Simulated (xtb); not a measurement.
xtb input (GFN2-xTB):

```bash
xtb mol.xyz --gfn 2 --ohess tight --chrg 0 --uhf 1
```
mol.xyz:
```
17

C      2.46108176    -0.47459245    -0.55538746
C      1.58465931    -0.28682681     0.67950006
C      0.28701572    -0.06494719     0.82516473
C     -0.71848880     0.16750083    -0.31152639
C     -1.34674391     1.51470866    -0.21679746
C     -1.80390847    -0.97674479    -0.25860996
H      1.82630594    -0.31236819    -1.41922150
H      3.21737161     0.35402930    -0.54185491
H      2.88375289    -1.43418061    -0.53611619
H      2.19222231    -0.46630310     1.64117655
H     -0.09513475    -0.00126977     1.82393388
H     -2.01208287     1.67564905    -1.02780340
H     -1.82944084     1.66441469     0.78718197
H     -0.53056983     2.26687779    -0.26073499
H     -2.51487138    -0.82842938    -1.03334629
H     -1.30548217    -1.92642865    -0.38318028
H     -2.35590399    -0.89449591     0.70399367
```

End of the output:

```
   ------------------------------------------------------------------------
    298.15    0.920452E-02    0.158032E+00    0.411741E-01    0.116858E+00
   ------------------------------------------------------------------------

         :::::::::::::::::::::::::::::::::::::::::::::::::::::
         ::                  THERMODYNAMIC                  ::
         :::::::::::::::::::::::::::::::::::::::::::::::::::::
         :: total free energy         -18.262125817045 Eh   ::
         ::.................................................::
         :: total energy              -18.378983983906 Eh   ::
         :: zero point energy           0.148827796432 Eh   ::
         :: G(RRHO) w/o ZPVE           -0.031969629570 Eh   ::
         :: G(RRHO) contrib.            0.116858166862 Eh   ::
         :::::::::::::::::::::::::::::::::::::::::::::::::::::

optimized geometry written to: xtbopt.xyz

           -------------------------------------------------
          | TOTAL ENERGY              -18.378983983906 Eh   |
          | TOTAL ENTHALPY            -18.220951671512 Eh   |
          | TOTAL FREE ENERGY         -18.262125817045 Eh   |
          | GRADIENT NORM               0.000041530503 Eh/α |
          | HOMO-LUMO GAP               3.842896387820 eV   |
           -------------------------------------------------

------------------------------------------------------------------------
------------------------------------------------------------------------
 total:
 SCF:
 ANC optimizer:
 analytical hessian:
```
